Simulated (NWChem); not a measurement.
System: CH₄GeN₂O; SMILES [NH2][Ge@@H]1[N]=C[O]1

Excerpt of the output:

```
             Northwest Computational Chemistry Package (NWChem) 7.3.0
             --------------------------------------------------------

 C1  symmetry detected

                             Geometry "geometry" -> ""
                             -------------------------

 Output coordinates in angstroms (scale by  1.889725989 to convert to a.u.)

  No.       Tag          Charge          X              Y              Z
 ---- ---------------- ---------- -------------- -------------- --------------
    1 N                    7.0000    -0.02301553     1.79935833    -0.74447490
    2 Ge                  32.0000     0.03369579     0.36863851     0.32175311
    3 N                    7.0000     1.15444530    -1.04867561    -0.16040053
    4 C                    6.0000     0.07191831    -1.73072056    -0.32037179
    5 O                    8.0000    -1.09896332    -1.12258372    -0.11957601
    6 H                    1.0000    -0.57073717     2.61428658    -0.49572663
    7 H                    1.0000     0.08947628     1.69060770    -1.74574047
    8 H                    1.0000    -0.19446911     0.80255053     1.77123842
    9 H                    1.0000     0.03765287    -2.79366311    -0.61290392

 Effective nuclear repulsion energy (a.u.)     376.4418009272

  pbe96 is a nonlocal functional; adding pw91lda local functional.

                                 NWChem DFT Module
                                 -----------------

 Summary of "ao basis" -> "ao basis" (spherical)
 ------------------------------------------------------------------------------
       Tag                 Description            Shells   Functions and Types
 ---------------- ------------------------------  ------  ---------------------
 N                        aug-pcseg-1                9       23   4s3p2d
 Ge                       aug-pcseg-1               14       36   6s5p3d
 C                        aug-pcseg-1                9       23   4s3p2d
 O                        aug-pcseg-1                9       23   4s3p2d
 H                        aug-pcseg-1                5        9   3s2p

            General Information
            -------------------
          SCF calculation type: DFT
          Wavefunction type:  closed shell.
          No. of atoms     :     9
          No. of electrons :    64
           Alpha electrons :    32
            Beta electrons :    32
          Charge           :     0
          Spin multiplicity:     1
          Use of symmetry is: off; symmetry adaption is: off
          Maximum number of iterations: 150
          AO basis - number of functions:   164
                     number of shells:    70
          Convergence on energy requested:  1.00D-06
          Convergence on density requested:  1.00D-05
          Convergence on gradient requested:  5.00D-04

              XC Information
              --------------
          PerdewBurkeErnzerhof Exchange Functional  1.000
            Perdew 1991 LDA Correlation Functional  1.000 local
           PerdewBurkeErnz. Correlation Functional  1.000 non-local

             Grid Information
             ----------------
          Grid used for XC integration:  medium
          Radial quadrature: Mura-Knowles
          Angular quadrature: Lebedev.
          Tag              B.-S. Rad. Rad. Pts. Rad. Cut. Ang. Pts.
          ---              ---------- --------- --------- ---------
          N                   0.65       49          16.0       434
          Ge                  1.25      112          15.0       590
          C                   0.70       49          16.0       434
          O                   0.60       49          14.0       434
          H                   0.35       45          17.0       434
          Grid pruning is: on
          Number of quadrature shells:   488
          Spatial weights used:  Erf1

      Superposition of Atomic Density Guess
      -------------------------------------

 Sum of atomic energies:       -2297.97957106

      Non-variational initial energy
      ------------------------------

 Total energy =   -2300.348284
 1-e energy   =   -3946.829768
 2-e energy   =    1270.039683
 HOMO         =      -0.362070
 LUMO         =       0.000480

     ---------------------------------------------
      Total Density - Mulliken Population Analysis
     ---------------------------------------------

    Atom       Charge   Shell Charges
 -----------   ------   -------------------------------------------------------
    1 N    7     8.33   2.00  0.85  0.71  0.14  2.62  1.85  0.14  0.01  0.01
    2 Ge  32    30.29   2.00  2.00  2.00  0.76  0.36 -0.04  6.00  5.98  0.78  0.31 -0.03 10.03  0.21 -0.07
    3 N    7     8.72   2.00  0.91  0.99  0.09  2.52  1.99  0.14  0.02  0.06
    4 C    6     4.28   2.00  0.75  0.24  0.02  1.59 -0.05  0.00  0.09 -0.35
    5 O    8     9.30   2.00  0.93  0.99 -0.05  3.08  2.15  0.15  0.01  0.05
    6 H    1     0.67   0.62  0.04 -0.01  0.04 -0.01
    7 H    1     0.70   0.63  0.04 -0.00  0.03  0.01
    8 H    1     0.93   0.67  0.25 -0.01  0.01  0.02
    9 H    1     0.77   0.70  0.15 -0.02  0.02 -0.07

   convergence    iter        energy       DeltaE   RMS-Dens  Diis-err
 ---------------- ----- ----------------- --------- --------- ---------
 d= 0,ls=0.0,diis     1  -2301.2813059413 -2.68D+03  2.20D-02  1.28D+00
 d= 0,ls=0.0,diis     2  -2300.9648800276  3.16D-01  1.42D-02  4.14D+00
 d= 0,ls=0.0,diis     3  -2301.4146834368 -4.50D-01  4.04D-03  1.11D-01
 d= 0,ls=0.0,diis     4  -2301.4065494885  8.13D-03  2.75D-03  1.92D-01
 d= 0,ls=0.0,diis     5  -2301.4267474845 -2.02D-02  6.88D-04  4.67D-03
  Resetting Diis
 d= 0,ls=0.0,diis     6  -2301.4271986073 -4.51D-04  2.07D-04  6.24D-04
 d= 0,ls=0.0,diis     7  -2301.4272602557 -6.16D-05  2.07D-04  1.22D-04
 d= 0,ls=0.0,diis     8  -2301.4272020914  5.82D-05  1.41D-04  6.33D-04
 d= 0,ls=0.0,diis     9  -2301.4272733037 -7.12D-05  2.53D-05  7.78D-06
 d= 0,ls=0.0,diis    10  -2301.4272739741 -6.70D-07  7.62D-06  1.81D-06

[...]
```

Level: PBE/aug-pcseg-1. Coordinates come from a PBE0/def2-SVP optimisation.

Q: Which NWChem input produces such a log?

A: One answer among several that fit: the input that was run:
```
start job
memory heap 200 mb stack 900 mb global 1100 mb
geometry units angstroms noautoz
  N     -0.193784     1.768383    -0.806665
  Ge     0.143181     0.364600     0.243509
  N      0.982593    -1.124664    -0.514654
  C     -0.122153    -1.749454    -0.287026
  O     -1.136116    -1.072301     0.255612
  H     -0.594350     2.618582    -0.428920
  H     -0.417783     1.627856    -1.784975
  H      0.417963     0.847621     1.669178
  H     -0.296555    -2.816023    -0.507504
end
basis spherical
  * library aug-pcseg-1
end
dft
  xc xpbe96 cpbe96
  iterations 150
  mulliken
end
task dft energy
```
